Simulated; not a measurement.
`C[Si]([AlH2])([SiH3])Cl` + HCl → `C[Si]([SiH3])(Cl)Cl` + `[AlH3]`  (cleavage of the Si–Al bond)

Computed with an electronic-structure code on PBE0-D4/def2-TZVP structures; ΔE is electronic, products minus reactants. CBS: MP2 limit from def2 TZ/QZ plus the TZ coupled-cluster correction, frozen cores. This one scheme is used for every species.

```csv
species,CCSD(T)/CBS(def2) energy (Eh)
`C[Si]([AlH2])([SiH3])Cl`,-1322.85558
HCl,-460.38127
`C[Si]([SiH3])(Cl)Cl`,-1539.49431
`[AlH3]`,-243.78045
```

Problem. Work out ΔE.

Solution. ΔE = (-1539.49431) + (-243.78045) − (-1322.85558) − (-460.38127) = -0.03791 Eh = -99.5 kJ/mol.

Largest T1 diagnostic among the species: 0.012.

In def2-TZVPP, CCSD(T) changes the Hartree–Fock value by +20.2 kJ/mol (the triples alone add +1.9 kJ/mol) and MP2 changes it by +8.8 kJ/mol. From PBE to PBE0 (25 % exact exchange), in def2-TZVPP and without D4, ΔE moves by −6.0 kJ/mol.

Wall times of runs on species here: CCSD(T)/def2-TZVPP single point (4 runs), 0.25 s to 15 min each. They ran on 2 to 4 threads of Arm Neoverse V1 (where recorded). Some shared hosts; development build.
